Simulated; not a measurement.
Ideal-gas functions of `FC([SiH3])S` at 298.15 K and 1 bar, from a frequency run at PBE0-D4/def2-TZVP.

Molar mass 96.2 g/mol, point group C1 (symmetry number 1), electronic degeneracy 1, moments of inertia 85.977, 163.356, 230.677 u Å². Harmonic wavenumbers (cm⁻¹, unscaled): 152, 182, 263, 327, 371, 535, 621, 702, 830, 913, 928, 941, 950, 1028, 1199, 1315, 2230, 2241, 2251, 2690, 3070.

Use S(trans) = R[1.5 ln M + 2.5 ln T − 1.1517]; rotational temperatures θ = 24.2544 K / I; S(rot) = R[ln(√π/σ · √(T³/θAθBθC)) + 1.5]; for each mode x = 1.438777 ν̃/T, S = R[x/(eˣ − 1) − ln(1 − e⁻ˣ)] and H = RT x/(eˣ − 1); 1 cm⁻¹ = 0.0119627 kJ/mol; R = 8.31446 J/(mol·K).

**Question.** By hand: the entropy, in J/(mol·K).

**Answer.** Translation 165.8. Rotation: θ = 0.2821, 0.1485, 0.1051 K, giving 110.8. Vibration, mode by mode: 11.08, 9.66, 6.87, 5.33, 4.50, 2.41, 1.74, 1.27, 0.77, 0.55, 0.52, 0.50, 0.48, 0.35, 0.17, 0.11, 0.00, 0.00, 0.00, 0.00, 0.00, in all 46.3. Electronic 0.0. Sum 322.9 J/(mol·K).

**Question.** By hand: H − E and G − E in kJ/mol, counted from the electronic energy.

**Answer.** Zero-point energy ½ × 23739 × 0.0119627 = 142.0; thermal vibration 8.4; translation, rotation and pV give 4 RT = 9.9. H − E = 160.3 kJ/mol, and G − E = 160.3 − 298.15 × 322.9/1000 = 64.0 kJ/mol.

Vibration gives 14 % of the entropy. The sum counts one conformer and one mirror image; others add a mixing term.

Wall-clock times of runs on this molecule (9 atoms): PBE0-D4/def2-TZVP relaxation, 35 s; PBE0-D4/def2-TZVP vibrational analysis, 2.3 min. They ran on 2 threads of Arm Neoverse V1. The hosts were shared with other jobs. The program was a development build.
